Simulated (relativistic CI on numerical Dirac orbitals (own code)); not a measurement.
# Sensitivity of the levels of Pa XIV to α and to the nuclear radius

These numbers are calculated, not measured: Dirac-Coulomb-Breit CI, KLI orbitals optimised for each configuration, derivatives by finite differences, unscaled Slater integrals, QED left out (own radial code, finite nucleus).

CI space (outside the closed core [Xe] 4f14): 5d10, 5d9.5f, 5d9.6s, 5d9.6p. Double excitations out of closed p, d and f shells are left out; levels of such configurations are missing from the list, as are those of other unlisted configurations, and high levels can miss mixing partners.

With x = (α/α₀)² − 1 an excitation energy changes as ω = ω₀ + qx; K = 2q/ω₀ is the relative enhancement. Terms are leading LS components, so labels can repeat. The field-shift factor is F = δν/δ⟨r²⟩ for the transition from the lowest level.

Lowest level 5d10 1S_0.

```csv
Level,ω₀ (cm⁻¹),q (cm⁻¹),F (GHz/fm²)
5d9.6s 3D_3,545224,-285700,816
5d9.6s 1D_2,552343,-281000,804
5d9.6s 3D_1,608953,-223000,825
5d9.6s 3D_2,614252,-220400,813
5d9.6p 3P°_2,727431,-238900,137
5d9.6p 3F°_3,731275,-238900,137
5d9.5f 3P°_0,779888,-18450,46.5
5d9.5f 3P°_1,786231,-30520,55.9
5d9.6p 3F°_2,790817,-172300,142
5d9.6p 3D°_1,800933,-158100,135
5d9.5f 3P°_2,802134,-12910,49.7
5d9.5f 3H°_5,806877,-18370,47.5
5d9.5f 3H°_6,808102,-12620,49.5
```

At this charge transitions that keep the count of f electrons are usually good to a few per cent. Levels and lines within the n = 5 or 6 shells can be off by up to 10 % or somewhat more, and those that change n by about 2 %, since core polarisation is missing. Levels that differ in their count of f electrons can be misplaced by several ten thousand cm⁻¹, since the correlation energy of f electrons is missing or only estimated; rates across such gaps can be off by orders of magnitude.

Which transition from the lowest level has the largest |K|?

5d9.6s 3D_3 at 545224 cm⁻¹, K = -1.05.
